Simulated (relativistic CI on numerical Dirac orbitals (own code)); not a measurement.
# Level scheme of Ra LXXV

Calculated at this level of theory: Dirac-Coulomb-Breit CI, KLI orbitals optimised for each configuration, QED by a radiative potential, unscaled Slater integrals (own radial code, finite nucleus).

Configuration list (outside the closed core [Ne]): 3s2 3p2, 3s2 3p 3d, 3s 3p3, 3s2 3d2, 3p4, 3s 3p2 3d, 3p2 3d2, 3s 3p 3d2, 3p3 3d, 3s2 3d 4s, 3s2 3d 4p, 3s2 3p 4s, 3s 3p 3d 4s, 3p3 4s, 3s2 3p 4p, 3s 3p 3d 4p. Levels of other configurations are missing.

The lowest level is 3s2 3p2 3P_0, with 68 % of that term; Hund's rules for 3s2 3p2 give 3P with J = 0, in agreement.

```csv
No.,Configuration,Term,J,E (Ry),%,Landé g,Lifetime (s),jj configuration (%)
1,3s2 3p2,3P,0,0.000,68,,,3p1/2^2 (100)
2,3s2 3p2,3P,1,60.412,100,1.482,3.00e-10,3p1/2 3p3/2 (100)
3,3s2 3p2,1D,2,61.237,65,1.149,7.56e-09,3p1/2 3p3/2 (100)
4,3s 3p3,3P°,2,77.066,48,1.493,2.10e-11,3s 3p3/2 (97)
5,3s 3p3,3D°,1,79.366,24,1.041,3.74e-13,3s 3p3/2 (76)
6,3s2 3p 3d,3F°,2,80.546,74,0.749,5.76e-11,3p1/2 3d3/2 (99)
7,3s2 3p 3d,3D°,1,85.056,39,0.894,4.42e-14,3p1/2 3d3/2 (76)
8,3s2 3p 3d,3P°,2,95.714,47,1.274,1.25e-12,3p1/2 3d5/2 (98)
9,3s2 3p 3d,3F°,3,95.902,48,1.094,1.70e-12,3p1/2 3d5/2 (100)
10,3s 3p2 3d,3D,1,97.642,47,0.456,1.06e-11,3s 3p1/2^2 3d3/2 (100)
11,3s 3p2 3d,3D,2,98.355,30,1.102,1.10e-11,3s 3p1/2^2 3d3/2 (99)
12,3s 3p2 3d,3D,3,112.406,37,1.327,1.58e-12,3s 3p1/2^2 3d5/2 (99)
13,3s 3p2 3d,3F,2,113.729,26,1.031,1.47e-12,3s 3p1/2^2 3d5/2 (99)
14,3s2 3p2,3P,2,122.355,65,1.308,5.78e-11,3p3/2^2 (99)
15,3s2 3p2,1S,0,124.226,67,,7.98e-11,3p3/2^2 (99)
16,3s 3p3,3D°,2,136.428,49,1.518,4.26e-13,3s 3p1/2 3p3/2^2 (95)
17,3s 3p3,3D°,3,138.248,95,1.303,6.07e-13,3s 3p1/2 3p3/2^2 (95)
18,3s 3p3,3P°,0,139.115,81,,3.70e-13,3s 3p1/2 3p3/2^2 (81)
19,3s 3p3,1D°,2,140.382,50,1.089,1.84e-13,3s 3p1/2 3p3/2^2 (64)
20,3s 3p3,3P°,1,140.572,28,1.251,2.32e-13,3s 3p1/2 3p3/2^2 (75)
21,3s 3p3,3P°,1,141.795,31,1.321,6.49e-14,3s 3p1/2 3p3/2^2 (98)
22,3s2 3p 3d,3F°,3,144.453,48,1.066,9.99e-14,3p3/2 3d3/2 (95)
23,3s2 3p 3d,3P°,1,145.247,41,1.118,5.03e-14,3p3/2 3d3/2 (75)
24,3s2 3p 3d,3P°,0,145.296,81,,6.32e-14,3p3/2 3d3/2 (81)
25,3s2 3p 3d,3D°,2,145.338,34,1.051,4.05e-14,3p3/2 3d3/2 (61)
26,3s 3p2 3d,5F,2,155.396,32,1.113,1.40e-12,3s 3p1/2 3p3/2 3d3/2 (83)
27,3s2 3p 3d,3F°,4,155.512,99,1.231,1.57e-10,3p3/2 3d5/2 (99)
28,3s 3p2 3d,5D,0,155.858,77,,6.34e-12,3s 3p1/2 3p3/2 3d3/2 (96)
29,3s 3p2 3d,5D,1,156.084,49,1.103,3.42e-12,3s 3p1/2 3p3/2 3d3/2 (100)
30,3s2 3p 3d,1D°,2,156.499,43,1.209,1.87e-12,3p3/2 3d5/2 (98)
```

Energies count from the lowest computed level; ° marks odd parity; lifetimes are radiative, by E1, M1, E2, M2 decay to levels of this space only. Filled j subshells are mostly left out of the jj labels.

The mean weight of the leading LS term, summed over parents, in these 30 levels is 54 %, and that of the leading jj configuration (from the same eigenvectors) 91 %, so jj coupling describes them better and the LS labels are nominal.

At this charge energies of transitions that change n are usually good to better than 1 %, and those within a shell (Δn = 0) to a few per cent.

LS names give the leading component of a level, which can be under half, so a name can repeat, a term be missing and a line seem to break the LS rules.

Run time: the calculation behind this took 0.46 s on one thread (processor not recorded).
